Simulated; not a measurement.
Family: paddlewheels M2(formate)4. All species are isolated molecules in the gas phase. Each species was relaxed from one start; no search for lower structures was made at this level. Multiplicities of some members were assumed. In the def2 sets, heavy atoms carry core potentials. All members: neutral, multiplicity 1. Level: B3LYP-D3(BJ)/def2-TZVP // r2SCAN-D4/def2-SVP, beside PBE-D3(BJ)/def2-TZVP // r2SCAN-D4/def2-SVP at the same geometries. B3LYP has the VWN-RPA correlation part, as in Gaussian.  Orbital energies are measured against the vacuum level.

```csv
species,"LUMO, PBE (eV)","LUMO, B3LYP-D3(BJ) (eV)"
Rh2(HCO2)4,-4.04,-3.53
Mo2(HCO2)4,-2.49,withheld
MoW(HCO2)4,-2.14,-1.51
W2(HCO2)4,-1.80,-1.12
Zn2(HCO2)4,-1.48,-0.63
```

Q: Fit y = a + b·x, y being the LUMO at the first level, to the 4 complete rows by least squares, with x = the PBE value in eV. Give a, b and the rms residual, and predict the withheld value.

A: Means of the 4 rows: x̄ = -2.365, ȳ = -1.6975 eV. Σ(x − x̄)² = 3.9587 and Σ(x − x̄)(y − ȳ) = 4.3826, so b = 1.107 and a = ȳ − b·x̄ = 0.921 eV. The rms residual is 0.060 eV. At x = -2.49 the line gives -1.84 eV. The run for Mo2(HCO2)4 gave -1.91 eV, so the line is off by 0.07 eV, within twice the rms residual.

Codes: unnamed code.
